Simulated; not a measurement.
Correlation energies from several functionals, in hartree. Species: O7+ 1s1; Bi [Hg] 6p3; Re+ [Xe] 4f14 5d5 6s1; Cn [Rn] 5f14 6d10 7s2; Sm39+ [Ar] 3d5. All-electron calculation, non-relativistic Kohn-Sham, exchange-only LDA, spin-polarised, spherical densities, point nucleus. Program: a radial shooting solver on a logarithmic mesh with Libxc functionals. Every spin shell is full or empty, so the densities are truly spherical. Functionals are evaluated on that one density, not self-consistently.

functional          O7+       Bi      Re+       Cn    Sm39+
PW92          -0.046722  -8.6243  -7.6058  -12.201  -2.7814
Wigner                0  -4.4144  -3.8525  -6.0860  -1.1911
PBE          -0.0061723  -5.0872  -4.4413  -7.4162  -1.2079
LYP                   0  -4.4749  -3.9405  -6.2563  -1.2123
P86         -0.00064577  -5.7179  -4.9902  -8.2904  -1.6138
AM05          -0.040766  -8.1329  -7.1625  -11.578  -2.5709
revTPSS               0  -5.1261  -4.4704  -7.4633  -1.2233
SCAN                  0  -5.1217  -4.4933  -7.4754  -1.2068

Time and hardware: 5 timed runs behind this took 0.05 to 0.39 s of wall time each (median 0.31 s), on one thread (processor not recorded).
